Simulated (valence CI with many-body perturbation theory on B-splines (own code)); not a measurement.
## Db⁷²⁺: electric-dipole lines

Method: configuration interaction combined with many-body perturbation theory (CI+MBPT): five valence electrons over a frozen Dirac-Fock core [Ar] 3d10, a basis of 9 s, 9 p, 8 d, 6 f, 3 g, 1 h functions for each j, with the one-electron correlation potential Σ1, the two-electron term Σ2, the three-electron term Σ3, Breit, model QED; selected CI, second order for the rest (own B-spline code, finite nucleus).

The last digits are not significant, and no measured levels were compared; by estimate large intervals hold to a few tenths of a per cent, small ones and those within an open d or f shell to about a per cent. Among the levels kept, up to 560 cm⁻¹ of a level comes from second order outside the variational space, and about a tenth of that is noise between levels of different J, which matters for small intervals.

Lines 101 to 150 of 224 in falling wavelength, among levels below 1362.8 eV, chosen from the strongest by gf and those to the six lowest levels. Wavelengths and rates use the calculated energies. Electric multipoles are in the length gauge, E1 and E2 with the static RPA response of the core. Weak lines are less certain than strong ones. Lines between different terms over intervals too small for the method are left out, as are lines whose strength nearly cancels. Where a level lies close to another of its J and parity, the split of strength between their lines is uncertain. The highest levels of a list are the least certain.

Levels are named by their leading jj configuration (3d3/2^4 stands for four electrons in 3d with j = 3/2), which in mixed levels can hold well under half, so a name can repeat and another be missing. Letters in brackets count levels of one name in rising energy.

```
λ vac (Å)                               Upper                               Lower   A (s⁻¹)  S (a.u.)
    31.33  (4s^2 4p1/2 4p3/2 4f5/2) J=5/2 [b]  (4s^2 4p1/2 4p3/2 4d3/2) J=3/2 [b]  9.05e+10  8.24e-03
    31.32  (4s^2 4p1/2 4p3/2 4f5/2) J=5/2 [a]  (4s^2 4p1/2 4p3/2 4d3/2) J=5/2 [b]  1.03e+11  9.36e-03
    31.31  (4s^2 4p1/2 4p3/2 4f5/2) J=7/2 [a]  (4s^2 4p1/2 4p3/2 4d3/2) J=5/2 [b]  2.88e+10  3.50e-03
    31.22      (4s^2 4p1/2 4d3/2 4d5/2) J=5/2      (4s^2 4p1/2 4p3/2 4d3/2) J=7/2  5.43e+10  4.89e-03
    31.21  (4s^2 4p1/2 4p3/2 4f5/2) J=7/2 [b]  (4s^2 4p1/2 4p3/2 4d3/2) J=5/2 [b]  3.18e+10  3.82e-03
    31.16      (4s^2 4p1/2 4d3/2 4d5/2) J=9/2      (4s^2 4p1/2 4p3/2 4d3/2) J=7/2  3.36e+11  5.01e-02
    31.09  (4s^2 4p1/2 4p3/2 4d5/2) J=5/2 [a]          (4s^2 4p1/2 4p3/2^2) J=5/2  7.18e+11  6.38e-02
    31.00  (4s^2 4p1/2 4p3/2 4f5/2) J=5/2 [b]  (4s^2 4p1/2 4p3/2 4d3/2) J=5/2 [b]  3.22e+11  2.85e-02
    30.74      (4s^2 4p1/2 4d3/2 4d5/2) J=7/2  (4s^2 4p1/2 4p3/2 4d3/2) J=5/2 [a]  4.47e+11  5.13e-02
    30.73  (4s^2 4p1/2 4p3/2 4d5/2) J=3/2 [a]          (4s^2 4p1/2 4p3/2^2) J=3/2  9.52e+11  5.45e-02
    30.67  (4s 4p1/2^2 4p3/2 4d5/2) J=5/2 [a]          (4s 4p1/2^2 4p3/2^2) J=5/2  1.02e+12  8.74e-02
    30.66      (4s^2 4p1/2 4d3/2 4d5/2) J=5/2  (4s^2 4p1/2 4p3/2 4d3/2) J=3/2 [a]  3.72e+11  3.17e-02
    30.64      (4s 4p1/2^2 4p3/2 4d5/2) J=1/2          (4s 4p1/2^2 4p3/2^2) J=3/2  1.32e+11  3.75e-03
    30.57  (4s^2 4p1/2 4d3/2 4d5/2) J=3/2 [b]  (4s^2 4p1/2 4p3/2 4d3/2) J=1/2 [b]  2.02e+11  1.14e-02
    30.53      (4s^2 4p1/2 4d3/2 4d5/2) J=5/2  (4s^2 4p1/2 4p3/2 4d3/2) J=5/2 [a]  7.49e+11  6.31e-02
    30.51      (4s 4p1/2^2 4p3/2 4d5/2) J=1/2          (4s 4p1/2^2 4p3/2^2) J=1/2  1.57e+12  4.41e-02
    30.49  (4s^2 4p1/2 4p3/2 4d5/2) J=5/2 [a]          (4s^2 4p1/2 4p3/2^2) J=3/2  2.80e+11  2.35e-02
    30.49  (4s^2 4p1/2 4d3/2 4d5/2) J=3/2 [b]  (4s^2 4p1/2 4p3/2 4d3/2) J=3/2 [b]  7.77e+11  4.34e-02
    30.49          (4s^2 4p1/2^2 4d5/2) J=5/2          (4s^2 4p1/2^2 4p3/2) J=3/2  1.46e+12  1.22e-01
    30.38  (4s 4p1/2^2 4p3/2 4d5/2) J=3/2 [b]          (4s 4p1/2^2 4p3/2^2) J=3/2  1.92e+11  1.06e-02
    30.32  (4s^2 4p1/2 4p3/2 4d5/2) J=3/2 [b]          (4s^2 4p1/2 4p3/2^2) J=1/2  1.48e+12  8.17e-02
    30.27  (4s^2 4p1/2 4d3/2 4d5/2) J=3/2 [a]  (4s^2 4p1/2 4p3/2 4d3/2) J=1/2 [a]  3.99e+11  2.18e-02
    30.27  (4s^2 4p1/2 4d3/2 4d5/2) J=3/2 [a]  (4s^2 4p1/2 4p3/2 4d3/2) J=3/2 [a]  1.01e+12  5.52e-02
    30.25  (4s 4p1/2^2 4p3/2 4d5/2) J=3/2 [b]          (4s 4p1/2^2 4p3/2^2) J=1/2  1.23e+12  6.70e-02
    30.24  (4s^2 4p1/2 4p3/2 4f5/2) J=5/2 [c]  (4s^2 4p1/2 4p3/2 4d3/2) J=3/2 [b]  1.74e+12  1.43e-01
    30.18      (4s^2 4p1/2 4p3/2 4d5/2) J=1/2          (4s^2 4p1/2 4p3/2^2) J=1/2  1.87e+12  5.08e-02
    30.16      (4s^2 4p1/2 4p3/2 4f5/2) J=1/2  (4s^2 4p1/2 4p3/2 4d3/2) J=1/2 [b]  7.55e+11  2.04e-02
    30.14  (4s^2 4p1/2 4p3/2 4f5/2) J=3/2 [b]  (4s^2 4p1/2 4p3/2 4d3/2) J=1/2 [b]  1.29e+12  6.98e-02
    30.14  (4s^2 4p1/2 4d3/2 4d5/2) J=3/2 [a]  (4s^2 4p1/2 4p3/2 4d3/2) J=5/2 [a]  1.95e+11  1.05e-02
    30.11  (4s 4p1/2^2 4p3/2 4d5/2) J=7/2 [a]          (4s 4p1/2^2 4p3/2^2) J=5/2  1.47e+12  1.59e-01
    30.09      (4s^2 4p1/2 4d3/2 4d5/2) J=1/2  (4s^2 4p1/2 4p3/2 4d3/2) J=1/2 [a]  1.42e+12  3.83e-02
    30.09      (4s^2 4p1/2 4d3/2 4d5/2) J=1/2  (4s^2 4p1/2 4p3/2 4d3/2) J=3/2 [a]  3.93e+11  1.06e-02
    30.08  (4s 4p1/2^2 4p3/2 4d5/2) J=5/2 [b]          (4s 4p1/2^2 4p3/2^2) J=3/2  2.44e+12  1.97e-01
    30.08      (4s^2 4p1/2 4p3/2 4f5/2) J=1/2  (4s^2 4p1/2 4p3/2 4d3/2) J=3/2 [b]  1.68e+11  4.51e-03
    29.99  (4s^2 4p1/2 4p3/2 4d5/2) J=5/2 [b]          (4s^2 4p1/2 4p3/2^2) J=5/2  4.90e+11  3.91e-02
    29.91  (4s 4p1/2^2 4p3/2 4d5/2) J=3/2 [a]          (4s 4p1/2^2 4p3/2^2) J=5/2  2.22e+11  1.17e-02
    29.77  (4s^2 4p1/2 4p3/2 4d5/2) J=7/2 [b]          (4s^2 4p1/2 4p3/2^2) J=5/2  2.60e+12  2.71e-01
    29.76  (4s^2 4p1/2 4p3/2 4f5/2) J=3/2 [b]  (4s^2 4p1/2 4p3/2 4d3/2) J=5/2 [b]  8.32e+10  4.33e-03
    29.47  (4s^2 4p1/2 4p3/2 4d5/2) J=3/2 [b]          (4s^2 4p1/2 4p3/2^2) J=5/2  2.08e+11  1.05e-02
    29.43  (4s^2 4p1/2 4p3/2 4d5/2) J=5/2 [b]          (4s^2 4p1/2 4p3/2^2) J=3/2  2.69e+12  2.03e-01
    29.39  (4s^2 4p1/2 4p3/2 4f5/2) J=7/2 [b]      (4s^2 4p1/2 4p3/2 4d3/2) J=7/2  7.91e+10  7.93e-03
    29.36  (4s 4p1/2^2 4p3/2 4d5/2) J=7/2 [b]          (4s 4p1/2^2 4p3/2^2) J=5/2  1.00e+12  9.99e-02
    28.99          (4s^2 4p1/2^2 4f5/2) J=5/2          (4s^2 4p1/2^2 4d3/2) J=3/2  1.15e+12  8.30e-02
    28.98  (4s^2 4p1/2 4p3/2 4f5/2) J=5/2 [a]  (4s^2 4p1/2 4p3/2 4d3/2) J=3/2 [a]  1.35e+12  9.70e-02
    28.93  (4s^2 4p1/2 4p3/2 4d5/2) J=3/2 [b]          (4s^2 4p1/2 4p3/2^2) J=3/2  5.15e+08  2.46e-05
    28.86  (4s^2 4p1/2 4p3/2 4f5/2) J=7/2 [a]  (4s^2 4p1/2 4p3/2 4d3/2) J=5/2 [a]  1.70e+12  1.61e-01
    28.80      (4s^2 4p1/2 4p3/2 4d5/2) J=1/2          (4s^2 4p1/2 4p3/2^2) J=3/2  1.95e+11  4.60e-03
    28.79  (4s^2 4p1/2 4p3/2 4f5/2) J=3/2 [a]  (4s^2 4p1/2 4p3/2 4d3/2) J=1/2 [a]  1.06e+12  4.98e-02
    28.79  (4s^2 4p1/2 4p3/2 4f5/2) J=3/2 [a]  (4s^2 4p1/2 4p3/2 4d3/2) J=3/2 [a]  1.35e+11  6.38e-03
    28.77  (4s^2 4p1/2 4p3/2 4f5/2) J=7/2 [b]  (4s^2 4p1/2 4p3/2 4d3/2) J=5/2 [a]  8.48e+10  7.98e-03
```

The calculation behind this took 3.8 min of wall time on one thread of Intel Xeon Platinum 8488C (Sapphire Rapids). The host was shared, so the time is rough.
